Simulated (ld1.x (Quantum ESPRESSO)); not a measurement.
Pseudopotential generation for plutonium: TM semilocal, PBE, scalar-relativistic.

ld1.x (Quantum ESPRESSO) 7.5 input, shortened:

```
&input
   title='Pu', zed=94., rel=1, dft='PBE', iswitch=3,
   config='[Rn] 5f6 6d0 7s2 7p0'
 /
 &inputp
   pseudotype=1, tm=.true., lloc=3,
   nlcc=.false.
 /
4
6S  1  0   2.00   0.00  2.00  2.00  0.0
6P  2  1   6.00   0.00  2.10  2.10  0.0
6D  3  2   0.00   0.00  3.60  3.60  0.0
5F  4  3   6.00   0.00  1.00  1.00  0.0
 &test
   configts(1)='5f6 6s2 6p6 6d0 7s2 7p0'
 /
```

Occupied shells without a wave of their own: 7s. They enter only through the test configuration that unscreens the potential.

All-electron outer shells of the reference configuration (PBE, scalar-relativistic, ld1.x):

```json
{"shell": "5p", "level (eV)": "-223.00", "outermost node (bohr)": "0.39", "outermost maximum (bohr)": "0.67"}
{"shell": "5d", "level (eV)": "-105.97", "outermost node (bohr)": "0.41", "outermost maximum (bohr)": "0.76"}
{"shell": "6s", "level (eV)": "-49.01", "outermost node (bohr)": "0.75", "outermost maximum (bohr)": "1.29"}
{"shell": "6p", "level (eV)": "-22.38", "outermost node (bohr)": "0.85", "outermost maximum (bohr)": "1.56"}
{"shell": "7s", "level (eV)": "-3.85", "outermost node (bohr)": "1.69", "outermost maximum (bohr)": "3.47"}
{"shell": "5f", "level (eV)": "-1.97", "outermost node (bohr)": "0.42", "outermost maximum (bohr)": "0.99"}
{"shell": "6d", "level (eV)": "-1.32", "outermost node (bohr)": "1.03", "outermost maximum (bohr)": "2.48"}
{"shell": "7p", "level (eV)": "-0.96", "outermost node (bohr)": "2.19", "outermost maximum (bohr)": "5.18"}
```

Question: Is a potential produced?

Answer: No. ld1.x (Quantum ESPRESSO) 7.5 stopped with "run_pseudo: Errors in PS-KS equation": the pseudo-atom solver did not find the valence states with the expected number of nodes, which is the usual sign of a ghost state. Before that it printed "Warning: n=2, l=0 expected 1 nodes, found 0".

Time and hardware: the run behind this lasted 0.83 s of wall time on one thread (processor not recorded).
